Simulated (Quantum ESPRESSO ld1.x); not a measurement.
ld1.x (Quantum ESPRESSO 7.5) input

```
 &input
    atom='Fr',
    iswitch=1,
    rel=1,
    lsd=1,
    dft='PZ',
    config='[Ar] 3d10 4s2 4p5 4d1 5s1 5p0 6s0',
    verbosity='high',
    prefix='ld1',
    max_out_wfc=37,
    file_charge='ld1.rho',
 /
```

Command: `OMP_NUM_THREADS=1 ld1.x < ld1.in > ld1.out`

Output:

```
     Program LD1 v.7.5 starts

     --------------------------- All-electron run ----------------------------

     scalar relativistic calculation

     atomic number is 87.00
     dft =PZ   lsd =1 sic =0 latt =0  beta=0.20 tr2=1.0E-14
     Exchange-correlation= PZ
                           (   1   1   0   0   0   0   0)
     mesh =2135 r(mesh) = 100.09221 a.u. xmin = -8.00 dx = 0.00800
     1 Ry =  13.60569312 eV, c = 137.03599908

     n l     nl                  e(Ry)          e(Ha)          e(eV)
     1 0     1S 1( 1.00)   -7643.556184001   -3821.778092001-103995.8798079
     2 0     2S 1( 1.00)   -1556.983362955    -778.491681478 -21183.8378340
     2 1     2P 1( 3.00)   -1346.293173237    -673.146586618 -18317.2517686
     3 0     3S 1( 1.00)    -522.808607933    -261.404303966  -7113.1734816
     3 1     3P 1( 3.00)    -463.045821712    -231.522910856  -6300.0593521
     3 2     3D 1( 5.00)    -408.680142147    -204.340071074  -5560.3765995
     4 0     4S 1( 1.00)    -245.198957337    -122.599478669  -3336.1017676
     4 1     4P 1( 3.00)    -223.033620971    -111.516810486  -3034.5270030
     4 2     4D 1( 1.00)    -201.495014150    -100.747507075  -2741.4793283
     5 0     5S 1( 1.00)    -141.541985421     -70.770992710  -1925.7768177
     5 1     5P 1( 0.00)    -131.327129406     -65.663564703  -1786.7966214
     6 0     6S 1( 0.00)     -92.040512548     -46.020256274  -1252.2749686
     1 0     1S 2( 1.00)   -7643.391880765   -3821.695940383-103993.6443485
     2 0     2S 2( 1.00)   -1556.780789777    -778.390394888 -21181.0816855
     2 1     2P 2( 3.00)   -1346.085400571    -673.042700285 -18314.4248775
     3 0     3S 2( 1.00)    -522.604722137    -261.302361069  -7110.3994740
     3 1     3P 2( 3.00)    -462.826366157    -231.413183079  -6297.0735072
     3 2     3D 2( 5.00)    -408.452926574    -204.226463287  -5557.2851742
     4 0     4S 2( 1.00)    -244.521420465    -122.260710233  -3326.8834088
     4 1     4P 2( 2.00)    -222.349155879    -111.174577940  -3025.2143811
     4 2     4D 2( 0.00)    -200.819001679    -100.409500840  -2732.2817101
     5 0     5S 2( 0.00)    -140.792617320     -70.396308660  -1915.5811452
     5 1     5P 2( 0.00)    -130.584830527     -65.292415263  -1776.6971307
     6 0     6S 2( 0.00)     -91.637254442     -45.818627221  -1246.7883626

     final scf error:  6.6E-15 reached in  20 iterations

     Etot =  -44784.444843 Ry,  -22392.222421 Ha, -609323.413214 eV
     Total magnetization:    3.00 Bohr mag.

     Ekin =   52146.191840 Ry,   26073.095920 Ha,  709485.083708 eV
     Encl = -104969.069474 Ry,  -52484.534737 Ha,-1428176.946672 eV
     Eh   =    8654.169237 Ry,    4327.084619 Ha,  117745.970874 eV
     Exc  =    -615.736446 Ry,    -307.868223 Ha,   -8377.521124 eV

     normalization and overlap integrals

     s(1S/1S) =  1.000000  <r> =   0.0148  <r2> =    0.0003  r(max) =   0.0090
     s(1S/2S) = -0.047169
     s(1S/3S) = -0.020934
     s(1S/4S) = -0.011734
     s(1S/5S) = -0.007680
     s(1S/6S) = -0.005553
     s(2S/2S) =  1.000000  <r> =   0.0622  <r2> =    0.0046  r(max) =   0.0526
     s(2S/3S) = -0.013663
     s(2S/4S) = -0.007256
     s(2S/5S) = -0.004666
     s(2S/6S) = -0.003347
     s(2P/2P) =  1.000000  <r> =   0.0571  <r2> =    0.0040  r(max) =   0.0444
     s(2P/3P) = -0.010486
     s(2P/4P) = -0.005435
     s(2P/5P) = -0.003492
     s(3S/3S) =  1.000000  <r> =   0.1585  <r2> =    0.0287  r(max) =   0.1475
     s(3S/4S) = -0.005414
     s(3S/5S) = -0.003283
     s(3S/6S) = -0.002303
     s(3P/3P) =  1.000000  <r> =   0.1608  <r2> =    0.0300  r(max) =   0.1487
     s(3P/4P) = -0.004630
     s(3P/5P) = -0.002789
     s(3D/3D) =  1.000000  <r> =   0.1453  <r2> =    0.0245  r(max) =   0.1208
     s(3D/4D) = -0.003518
     s(4S/4S) =  1.000000  <r> =   0.3176  <r2> =    0.1135  r(max) =   0.3129
     s(4S/5S) = -0.002664
     s(4S/6S) = -0.001747
     s(4P/4P) =  1.000000  <r> =   0.3301  <r2> =    0.1233  r(max) =   0.3257
     s(4P/5P) = -0.002381
     s(4D/4D) =  1.000000  <r> =   0.3266  <r2> =    0.1220  r(max) =   0.3179
     s(5S/5S) =  1.000000  <r> =   0.5397  <r2> =    0.3256  r(max) =   0.5566
     s(5S/6S) = -0.001566
     s(5P/5P) =  1.000000  <r> =   0.5624  <r2> =    0.3550  r(max) =   0.5840
     s(6S/6S) =  1.000000  <r> =   0.8209  <r2> =    0.7519  r(max) =   0.8782
     s(1S/1S) =  1.000000  <r> =   0.0148  <r2> =    0.0003  r(max) =   0.0090
     s(1S/2S) = -0.047170
     s(1S/3S) = -0.020936
     s(1S/4S) = -0.011739
     s(1S/5S) = -0.007682
     s(1S/6S) = -0.005525
     s(2S/2S) =  1.000000  <r> =   0.0622  <r2> =    0.0046  r(max) =   0.0526
     s(2S/3S) = -0.013664
     s(2S/4S) = -0.007259
     s(2S/5S) = -0.004667
     s(2S/6S) = -0.003330
     s(2P/2P) =  1.000000  <r> =   0.0571  <r2> =    0.0040  r(max) =   0.0444
     s(2P/3P) = -0.010488
     s(2P/4P) = -0.005436
     s(2P/5P) = -0.003490
     s(3S/3S) =  1.000000  <r> =   0.1585  <r2> =    0.0287  r(max) =   0.1475
     s(3S/4S) = -0.005417
     s(3S/5S) = -0.003283
     s(3S/6S) = -0.002291
     s(3P/3P) =  1.000000  <r> =   0.1608  <r2> =    0.0299  r(max) =   0.1487
     s(3P/4P) = -0.004632
     s(3P/5P) = -0.002788
     s(3D/3D) =  1.000000  <r> =   0.1452  <r2> =    0.0245  r(max) =   0.1208
     s(3D/4D) = -0.003521
     s(4S/4S) =  1.000000  <r> =   0.3175  <r2> =    0.1134  r(max) =   0.3129
     s(4S/5S) = -0.002666
     s(4S/6S) = -0.001740
     s(4P/4P) =  1.000000  <r> =   0.3299  <r2> =    0.1232  r(max) =   0.3257
     s(4P/5P) = -0.002381
     s(4D/4D) =  1.000000  <r> =   0.3264  <r2> =    0.1219  r(max) =   0.3179
     s(5S/5S) =  1.000000  <r> =   0.5398  <r2> =    0.3258  r(max) =   0.5566
     s(5S/6S) = -0.001560
     s(5P/5P) =  1.000000  <r> =   0.5628  <r2> =    0.3556  r(max) =   0.5840
     s(6S/6S) =  1.000000  <r> =   0.8239  <r2> =    0.7572  r(max) =   0.8782

     ------------------------ End of All-electron run ------------------------
```

Run on one thread of a shared host, so times are rough (Intel(R) Xeon(R) Processor @ 2.60GHz): 0.48 s of CPU time, 1.6 s wall, 20 iterations on 2135 mesh points.
